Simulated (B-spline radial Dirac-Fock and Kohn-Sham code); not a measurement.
**K-line shifts caused by a second vacancy in Bk³⁺**

System: berkelium as Bk³⁺, [Rn] 5f8.

Input of the calculation (task.json; shells as n, l, electrons):

```json
{"items": [{
  "Z": 97,
  "q": 3,
  "cfg": [[1, 0, 2], [2, 0, 2], [2, 1, 6], [3, 0, 2], [3, 1, 6], [3, 2, 10], [4, 0, 2], [4, 1, 6], [4, 2, 10], [4, 3, 14], [5, 0, 2], [5, 1, 6], [5, 2, 10], [5, 3, 8], [6, 0, 2], [6, 1, 6]],
  "A": 247,
  "rrms": 5.8153,
  "do": ["binding", "quiet", "double"]
}]}
```

Launch: `python xray_run.py task.json out`

Calculated with a B-spline atomic structure program, using multi-electron Dirac-Fock with separately optimised hole states, Breit and Lamb-shift corrections added in first order. Each two-hole energy is an average over J within one jj subconfiguration, not an observable level; in light atoms, where LS coupling holds, the j-resolved values are not observed lines, and for a K spectator the Kα1 hypersatellite is nearly forbidden. The model has no electron correlation.

Lines without a spectator: Kα2 (K-L2) 107178.7 eV, Kα1 (K-L3) 112114.7 eV, Kβ3 (K-M2) 125401.4 eV, Kβ1 (K-M3) 126563.9 eV. Shifts in eV with one spectator hole (a dash: not computed, or left out as unreliable):

| spectator hole | Kα2 | Kα1 | Kβ3 | Kβ1 |
| --- | --- | --- | --- | --- |
| K (1s) | +1545.6 | +1766.3 | +2034.0 | +2087.4 |
| L2 (2p1/2) | +225.6 | +336.0 | – | +562.1 |
| L3 (2p3/2) | +115.2 | +146.9 | +326.9 | – |
| M2 (3p1/2) | – | +59.2 | +96.8 | +116.6 |
| M3 (3p3/2) | +20.22 | – | +63.2 | +67.6 |
| M4 (3d3/2) | +5.47 | +3.70 | – | – |
| M5 (3d5/2) | -1.06 | +5.25 | – | – |
